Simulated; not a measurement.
Harmonic frequencies (cm⁻¹) at PBE0-D4/def2-TZVP from the program: 50, 124, 360, 402, 495, 510, 579, 658, 671, 713, 725, 768, 776, 806, 851, 918, 945, 967, 978, 1003, 1088, 1237, 1284, 1395, 1475, 2200, 2214, 2220, 2240, 3021, 3090, 3096, 3148.

(1) Which molecule is it?
A. `C1O[SiH2]C[SiH2]1`
B. `O/C([SiH3])=C/[SiH3]`
C. `CC1(O)[SiH2][SiH2]1`
D. `C[SiH2]C(=O)[SiH3]`

Answers

(1) A.

Wall times of runs on species here: PBE0-D4/def2-TZVP vibrational analysis (4 runs), 2.1 to 3.7 min each. They ran on 4 threads of various Arm Neoverse and Intel Xeon processors. Shared hosts; development build.
